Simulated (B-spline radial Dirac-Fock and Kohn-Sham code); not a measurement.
Binding energies of Rf¹¹⁺

System: rutherfordium as Rf¹¹⁺, configuration [Rn] 5f7 (tabulated as the ground configuration, which this calculation does not bear out); nuclear rms radius 5.9532 fm (A = 267).

The run's input, task.json:

```json
{"items": [{
  "Z": 104,
  "q": 11,
  "cfg": [[1, 0, 2], [2, 0, 2], [2, 1, 6], [3, 0, 2], [3, 1, 6], [3, 2, 10], [4, 0, 2], [4, 1, 6], [4, 2, 10], [4, 3, 14], [5, 0, 2], [5, 1, 6], [5, 2, 10], [5, 3, 7], [6, 0, 2], [6, 1, 6]],
  "A": 267,
  "rrms": 5.9532,
  "do": ["binding"]
}]}
```

Command: `python xray_run.py task.json out`

Method: Dirac-Fock (average of configuration) total-energy differences with a finite nucleus, the Breit interaction including its frequency dependence, and self-energy and vacuum-polarisation corrections. Computed with a radial B-spline solver. Correlation energy is missing from these numbers. Energies are counted from the vacuum level.

All terms are in eV, carry their sign (relaxation lowers the binding energy) and add up to the binding energy; ⟨r⟩ is the mean radius of the orbital in the initial state.

| subshell | −ε (Koopmans) | relaxation | Breit | QED | binding energy | ⟨r⟩ (bohr) |
| --- | --- | --- | --- | --- | --- | --- |
| K (1s) | 158281.4 | -113.72 | -745.00 | -399.74 | 157022.9 | 0.011 |
| L1 (2s) | 31441.4 | -65.76 | -99.28 | -72.02 | 31204.4 | 0.046 |
| L2 (2p1/2) | 30447.8 | -72.80 | -164.98 | -10.71 | 30199.3 | 0.037 |
| L3 (2p3/2) | 23251.1 | -63.50 | -78.04 | -10.39 | 23099.2 | 0.049 |
| M1 (3s) | 8496.4 | -35.99 | -20.77 | -16.71 | 8423.0 | 0.121 |
| M2 (3p1/2) | 8037.4 | -38.00 | -34.70 | -2.98 | 7961.7 | 0.113 |
| M3 (3p3/2) | 6313.0 | -32.96 | -15.36 | -2.95 | 6261.7 | 0.134 |
| M4 (3d3/2) | 5609.4 | -37.20 | -14.52 | 1.05 | 5558.7 | 0.115 |
| M5 (3d5/2) | 5291.3 | -35.66 | -9.67 | 0.31 | 5246.2 | 0.121 |
| N1 (4s) | 2523.5 | -15.82 | -5.17 | -4.62 | 2497.9 | 0.261 |
| N2 (4p1/2) | 2306.6 | -16.17 | -8.75 | -0.70 | 2281.0 | 0.258 |
| N3 (4p3/2) | 1824.6 | -13.62 | -3.28 | -0.73 | 1806.9 | 0.296 |
| N4 (4d3/2) | 1486.2 | -14.18 | -2.71 | 0.34 | 1469.7 | 0.289 |
| N5 (4d5/2) | 1402.4 | -13.49 | -1.48 | 0.15 | 1387.6 | 0.300 |
| N6 (4f5/2) | 957.3 | -14.89 | -0.36 | 0.35 | 942.4 | 0.282 |
| N7 (4f7/2) | 933.7 | -14.52 | 0.20 | 0.27 | 919.7 | 0.287 |
| O1 (5s) | 775.7 | -5.39 | -1.30 | -1.27 | 767.7 | 0.526 |
| O2 (5p1/2) | 680.8 | -5.21 | -2.18 | -0.15 | 673.3 | 0.538 |
| O3 (5p3/2) | 549.9 | -4.03 | -0.68 | -0.16 | 545.1 | 0.614 |
| O4 (5d3/2) | 406.9 | -3.60 | -0.44 | 0.11 | 403.0 | 0.657 |
| O5 (5d5/2) | 386.7 | -3.31 | -0.16 | 0.07 | 383.3 | 0.681 |
| O6,7 (5f) | 222.7 | -2.33 | 0.16 | 0.08 | 220.6 | 0.808 |
| P1 (6s) | 271.6 | -0.85 | -0.33 | -0.34 | 270.1 | 1.049 |
| P2 (6p1/2) | 233.9 | -0.81 | -0.53 | -0.03 | 232.5 | 1.106 |
| P3 (6p3/2) | 200.4 | -0.52 | -0.15 | -0.03 | 199.7 | 1.255 |

For the deepest level, K (1s), the Breit terms make up -0.474 % of the binding energy, QED -0.255 % and orbital relaxation -0.072 %.

Going to the tabulated ground configuration of the next ion removes an electron from O6,7 (5f), computed at 220.6 eV. NIST lists 225 ± 2.5 eV as the ionisation energy of this species (theoretical), +4.37 eV from the computed value. Where a p, d or f shell is open in either ion the computed value averages over both j values and all terms, while the table refers to the lowest levels; that difference holds spin-orbit splitting (largest in heavy or highly charged ions), term energies where several electrons share open shells, and correlation, and it can reach 10 % or more.
